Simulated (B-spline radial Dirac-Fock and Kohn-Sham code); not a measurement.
# Relativistic shifts of the levels of Cf²⁸⁺

System: the Cf²⁸⁺ ion, [Xe] 4f14 5d2.

Both columns are ΔSCF binding energies of the configuration average from a radial atomic solver: non-relativistic Hartree-Fock with a point nucleus, and Dirac-Fock with a finite nucleus and the Coulomb interaction alone, averaged over the two j levels with weights 2j+1.

| shell | Hartree-Fock (eV) | Dirac-Fock (eV) | shift (eV) | shift (%) |
| --- | --- | --- | --- | --- |
| 1s | 115976.5 | 136657.7 | +20681.15 | +17.83 |
| 2s | 21167.6 | 26951.6 | +5784.03 | +27.32 |
| 2p | 20521.6 | 22532.0 | +2010.35 | +9.80 |
| 3s | 6074.0 | 7584.9 | +1510.87 | +24.87 |
| 3p | 5755.4 | 6341.5 | +586.07 | +10.18 |
| 3d | 5166.7 | 5140.5 | -26.16 | -0.51 |
| 4s | 2160.8 | 2591.6 | +430.85 | +19.94 |
| 4p | 2008.6 | 2172.3 | +163.67 | +8.15 |
| 4d | 1725.6 | 1718.4 | -7.22 | -0.42 |
| 4f | 1333.9 | 1288.1 | -45.86 | -3.44 |
| 5s | 992.9 | 1125.6 | +132.69 | +13.36 |
| 5p | 920.8 | 970.3 | +49.47 | +5.37 |
| 5d | 804.5 | 802.7 | -1.80 | -0.22 |

Relativity binds 1s, 2s, 2p, 3s, 3p, 4s, 4p, 5s, 5p more strongly, among those listed most of all 2s in relative terms, and 3d, 4d, 4f, 5d more weakly, because the contracted s and p shells screen the nucleus better.

Values without a named source are computed, but for edge energies of neutral atoms, which are taken from tables.
